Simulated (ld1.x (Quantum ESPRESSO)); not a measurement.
## Logarithmic derivatives: Ga (Z = 31), TM semilocal

- Element: gallium (Ga)
- Generator: ld1.x (Quantum ESPRESSO) 7.5
- Type: norm-conserving Troullier–Martins (semilocal form)
- Functional: PBE
- Relativity: scalar-relativistic
- Frozen core: [Ar]
- Valence charge: 13
- Reference configuration: 3d10 4s1.5 4p1.5
- Partial waves: 4p (bound): rc 2.40 bohr; 3d (bound): rc 0.75 bohr; 4s (bound): rc 1.45 bohr
- Local potential: the s channel
- Core correction: none

The phase is arctan(r·u′/u) with u = r·R(r), unwrapped; energies in Ry, scanned from -3 to 5 Ry. A pole is an energy at which the radial function vanishes at the test radius. The pseudo phase is shifted by a multiple of π to meet the all-electron one at the reference energy, and phase errors are pseudo minus all-electron; the curves can meet again beyond the range given. Levels narrower than the energy grid can be missing from the lists of poles.

Problem. For each channel, where are the poles, and over which energies does the pseudopotential scatter like the atom?

Solution.

```csv
channel,radius (bohr),reference energy (Ry),"poles, all-electron","poles, pseudo",unbroken range about the reference energy with phases within 0.05 rad,phase error 1 Ry above the reference energy (rad)
s,2.61,-0.70,0.40,0.38,below 2.2,-0.003
p,2.61,-0.22,1.49,1.45,below 3.1,-0.004
d,2.61,-1.48,"-1.45, 3.46","-1.45, 3.48",the whole range,+0.000
```

Phases in the d channel:

```json
{"E (Ry)": "-3.00", "all-electron": "1.352", "pseudo": "1.352"}
{"E (Ry)": "-2.76", "all-electron": "1.343", "pseudo": "1.343"}
{"E (Ry)": "-2.52", "all-electron": "1.331", "pseudo": "1.331"}
{"E (Ry)": "-2.28", "all-electron": "1.316", "pseudo": "1.316"}
{"E (Ry)": "-2.04", "all-electron": "1.296", "pseudo": "1.296"}
{"E (Ry)": "-1.80", "all-electron": "1.258", "pseudo": "1.258"}
{"E (Ry)": "-1.56", "all-electron": "1.005", "pseudo": "1.006"}
{"E (Ry)": "-1.32", "all-electron": "-1.767", "pseudo": "-1.767"}
{"E (Ry)": "-1.08", "all-electron": "-1.838", "pseudo": "-1.838"}
{"E (Ry)": "-0.84", "all-electron": "-1.877", "pseudo": "-1.877"}
{"E (Ry)": "-0.60", "all-electron": "-1.913", "pseudo": "-1.913"}
{"E (Ry)": "-0.36", "all-electron": "-1.956", "pseudo": "-1.956"}
{"E (Ry)": "-0.12", "all-electron": "-2.010", "pseudo": "-2.010"}
{"E (Ry)": "0.12", "all-electron": "-2.083", "pseudo": "-2.082"}
{"E (Ry)": "0.36", "all-electron": "-2.189", "pseudo": "-2.188"}
{"E (Ry)": "0.60", "all-electron": "-2.357", "pseudo": "-2.355"}
{"E (Ry)": "0.84", "all-electron": "-2.641", "pseudo": "-2.638"}
{"E (Ry)": "1.08", "all-electron": "-3.104", "pseudo": "-3.097"}
{"E (Ry)": "1.32", "all-electron": "-3.644", "pseudo": "-3.637"}
{"E (Ry)": "1.56", "all-electron": "-4.035", "pseudo": "-4.030"}
{"E (Ry)": "1.80", "all-electron": "-4.266", "pseudo": "-4.262"}
{"E (Ry)": "2.04", "all-electron": "-4.406", "pseudo": "-4.404"}
{"E (Ry)": "2.28", "all-electron": "-4.499", "pseudo": "-4.496"}
{"E (Ry)": "2.52", "all-electron": "-4.564", "pseudo": "-4.562"}
{"E (Ry)": "2.76", "all-electron": "-4.613", "pseudo": "-4.611"}
{"E (Ry)": "3.00", "all-electron": "-4.653", "pseudo": "-4.651"}
{"E (Ry)": "3.24", "all-electron": "-4.686", "pseudo": "-4.684"}
{"E (Ry)": "3.48", "all-electron": "-4.715", "pseudo": "-4.713"}
{"E (Ry)": "3.72", "all-electron": "-4.741", "pseudo": "-4.739"}
{"E (Ry)": "3.96", "all-electron": "-4.766", "pseudo": "-4.763"}
{"E (Ry)": "4.20", "all-electron": "-4.790", "pseudo": "-4.787"}
{"E (Ry)": "4.44", "all-electron": "-4.815", "pseudo": "-4.812"}
{"E (Ry)": "4.68", "all-electron": "-4.843", "pseudo": "-4.839"}
{"E (Ry)": "4.92", "all-electron": "-4.873", "pseudo": "-4.868"}
```

Cost: the calculation behind this took 2.3 s on one thread (processor not recorded).
